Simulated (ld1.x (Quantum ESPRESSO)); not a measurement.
Logarithmic derivatives: radium, TM

```json
{
 "Element": "radium (Ra)",
 "Generator": "ld1.x (Quantum ESPRESSO) 7.5",
 "Type": "norm-conserving Troullier–Martins (Kleinman–Bylander form)",
 "Functional": "PBE",
 "Relativity": "scalar-relativistic",
 "Frozen core": "[Rn]",
 "Valence charge": "2",
 "Reference configuration": "6d0 7s2 7p0",
 "Partial waves": "7s (bound): rc 3.10 bohr; 7p (bound, empty): rc 3.60 bohr; 6d (bound, empty): rc 3.25 bohr",
 "Local potential": "all-electron potential smoothed inside 2.80 bohr (lloc = -2)",
 "Core correction": "none"
}
```

The phase is arctan(r·u′/u) with u = r·R(r), unwrapped; energies in Ry, scanned from -2 to 5 Ry. A pole is an energy at which the radial function vanishes at the test radius. The pseudo phase is shifted by a multiple of π to meet the all-electron one at the reference energy, and phase errors are pseudo minus all-electron; the curves can meet again beyond the range given. Levels narrower than the energy grid can be missing from the lists of poles.

```tsv
channel	radius (bohr)	reference energy (Ry)	poles, all-electron	poles, pseudo	unbroken range about the reference energy with phases within 0.05 rad	phase error 1 Ry above the reference energy (rad)
s	3.92	-0.24	1.06	-0.52, 1.22, 4.08	-0.4 to 2.7	+0.027
p	3.92	-0.07	-1.14, 2.11	3.78	-0.5 to 0.0	+0.860
d	3.92	-0.10	0.46, 3.83	0.46, 3.56	below 1.5	-0.005
```

Note: ghost state, extra bound levels that the all-electron valence spectrum of the same l lacks: s at -7.3 eV. A true bound ghost makes a file unfit for plane-wave use.

Phases in the s channel:

| E (Ry) | all-electron | pseudo |
| --- | --- | --- |
| -2.00 | 1.369 | 4.496 |
| -1.52 | 1.322 | 4.447 |
| -1.04 | 1.234 | 4.349 |
| -0.56 | 0.974 | 3.639 |
| -0.08 | -0.542 | -0.519 |
| 0.40 | -1.366 | -1.335 |
| 0.88 | -1.535 | -1.508 |
| 1.36 | -1.621 | -1.593 |
| 1.84 | -1.696 | -1.663 |
| 2.32 | -1.811 | -1.770 |
| 2.80 | -2.163 | -2.283 |
| 3.28 | -3.926 | -4.437 |
| 3.76 | -4.463 | -4.654 |
| 4.24 | -4.590 | -4.737 |
| 4.72 | -4.649 | -4.814 |

The run behind this took 4 s (wall time) on one thread (processor not recorded).
